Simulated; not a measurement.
A set of 12 reactions (redistribution), with CCSD(T)/CBS values in kJ/mol:

```
                                                                                                       reaction     ΔE
                                              `C[SiH2]BO[SiH3]` + `C[S][SnH3]` → `C[SiH2][SnH3]` + `CSBO[SiH3]`  -80.3
                                                                  `OBN[SiH2]O` + `BC#N` → `BBO` + `N#CN[SiH2]O`  223.0
                            `O[SiH2]/C=C\[SiH](O)O` + `CN(C)[SiH2]O` → `CN(C)[SiH](O)O` + `O[SiH2]/C=C\[SiH2]O`   -5.9
`[NH2][Zr]([NH2])([Cl])[Cl]` + `[BH2][GeH]([CH3])[OH]` → `[NH2][Zr]([OH])([Cl])[Cl]` + `[BH2][GeH]([CH3])[NH2]`  -41.8
                                            `C[CH]([SiH3])[GeH3]` + `CN1BC1` → `[SiH3]N1BC1` + `C[CH](C)[GeH3]`  -85.1
                                      `N[SiH2]CBS` + `N[SiH2][SiH2][SeH]` → `SB[SiH2][SeH]` + `N[SiH2]C[SiH2]N`   17.0
                                    `O[Si](O)(O)O[SiH2]F` + `CO[SiH2]Cl` → `F[SiH2]O[SiH2]Cl` + `CO[Si](O)(O)O`   10.9
                                   `C[SiH](O)Cl` + `O[SiH](F)O[SiH2]F` → `C[Si@H](O)O[Si@@H](O)F` + `F[SiH2]Cl`   -0.5
                                        `C[SiH2]BO[SiH3]` + `[AlH2][BH]Cl` → `[AlH2][BH]O[SiH3]` + `C[SiH2]BCl`    3.0
          `C#[C][Al]([NH2])[F]` + `[F][Hf]([Cl])([Cl])[Cl]` → `[NH2][Al]([F])[Cl]` + `C#[C][Hf]([F])([Cl])[Cl]`   30.2
                                                    `C[SeH]` + `[F][In]([F])[SeH]` → `C[Se][In]([F])[F]` + H₂Se   -0.1
                                                        `CO[SiH](F)SC` + `FB(S)Cl` → `CO[SiH](F)S` + `CSB(F)Cl`   -3.1
```

Calculated with an electronic-structure code (gas phase, PBE0-D4/def2-TZVP geometries, no zero-point term in ΔE). CCSD(T)/CBS adds triple-zeta CCSD(T) − MP2 to the extrapolated MP2 energy (def2 sets, frozen cores). This one scheme is used for every species. Double bonds are as drawn, so ΔE can hold a change between cis and trans. DFT in def2-TZVPP. B3LYP here is the variant with VWN-RPA as its local correlation; programs differ in this. Elements past krypton have def2 core potentials. For Ge, Hf, In, Se, Sn, Zr outer-core shells are correlated without core-valence functions, which leaves a few kJ/mol of doubt a bond. Scalar relativity is left out up to krypton. One conformer a species, not always the lowest.

(1) Give the mean, mean absolute and largest difference (level minus CCSD(T)/CBS, kJ/mol) for: r2SCAN-D4, PBE0-D4, B3LYP-D4, ωB97M-V, B2PLYP, r2SCAN, B3LYP, HF/def2-TZVPP, SCS-MP2/def2-TZVPP, HF/def2-QZVPP, MP2/def2-QZVPP, HF/CBS(def2), MP2/CBS(def2), CCSD/CBS(def2). (Estimate.)

The largest T1 diagnostic in the set is 0.016, for `[NH2][Zr]([OH])([Cl])[Cl]` (customary mark 0.02).

CCSD(T)/CBS is a level of theory with its own doubt, and the functionals carry their triple-zeta basis error, so these figures describe this set and don't rank the functionals.

Results:

(1) Computed: 
```
             level  mean  mean absolute  largest
         r2SCAN-D4  -0.9            2.9    -10.2
           PBE0-D4  -0.5            4.1    -18.9
          B3LYP-D4   0.0            2.3    -10.9
           ωB97M-V  -0.5            1.7     -5.0
            B2PLYP   0.2            1.4     -5.3
            r2SCAN  -0.8            2.9    -10.5
             B3LYP   0.7            3.1    -13.2
     HF/def2-TZVPP   1.1            4.6    -12.9
SCS-MP2/def2-TZVPP  -0.2            1.2     -3.4
     HF/def2-QZVPP   1.4            4.8    -13.5
    MP2/def2-QZVPP  -0.3            1.5      5.2
      HF/CBS(def2)   1.4            4.8    -13.6
     MP2/CBS(def2)  -0.2            1.5      5.8
    CCSD/CBS(def2)   0.1            0.8     -2.2
```

Wall times of runs on species here (3 to 15 atoms): PBE0-D4/def2-TZVPP single point (47 runs), 0.56 to 51 s each on 2 to 4 threads, plus one NVIDIA H100 GPU for 8 of the runs; B3LYP-D4/def2-TZVPP single point (47 runs), 0.81 to 33 s each on 2 to 4 threads, plus one NVIDIA H100 GPU for 8 of the runs; wB97M-V/def2-TZVPP single point (47 runs), 1.8 to 51 s each on 2 to 4 threads, plus one NVIDIA H100 GPU for 8 of the runs; CCSD(T)/def2-QZVPP single point (4 runs), 7.5 to 22 s each on 2 threads, plus one NVIDIA H100 GPU for 2 of the runs; PBE0-D4/def2-TZVP relaxation (47 runs), 3.7 s to 7.8 min each on 2 to 4 threads, plus one NVIDIA H100 GPU for 9 of the runs; PBE0-D4/def2-TZVP vibrational analysis (35 runs), 4.5 s to 12 min each on 2 to 4 threads, plus one NVIDIA H100 GPU for one of the runs. They ran on various AMD EPYC, Arm Neoverse and Intel Xeon processors (where recorded). Some hosts and some GPUs were shared, and the program was a development build.
